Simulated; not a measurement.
Be, 4 electrons, occupied as [He] 2s2 (the NIST ground configuration).

All-electron calculation, scalar-relativistic Kohn-Sham, BLYP, spin-polarised, spherical densities, point nucleus. Program: a radial shooting solver on a logarithmic mesh with Libxc functionals.

Energy parts (hartree):
| part | energy |
|---|---|
| total | -14.66446 |
| kinetic | 14.60847 |
| electron-nucleus | -33.70082 |
| Hartree | 7.18183 |
| exchange-correlation | -2.75393 |

Orbitals (lengths in bohr, moments of r in powers of bohr):
1s: occ. 2; eigenvalue (hartree) -3.91691; <r> 0.4209
2s: occ. 2; eigenvalue (hartree) -0.20095; <r> 2.605

The highest occupied level is 2s at -5.468 eV. The density falls to 0.001 e/bohr^3 at r = 4.13 bohr. For comparison, the ionisation energy in NIST's Atomic Spectra Database is 9.323 eV (measured). In exact Kohn-Sham theory the highest level is minus the ionisation energy, but local and semilocal functionals leave it too shallow, through self-interaction and a potential that decays too fast; potentials with the right tail come closer. Summed over all electrons, <r^2> = 16.87 bohr^2, which gives a Langevin (diamagnetic) susceptibility term of -13.4 x 10^-6 cm^3/mol.

Timing: the run behind this took 0.05 s (wall time) on one thread (processor not recorded).
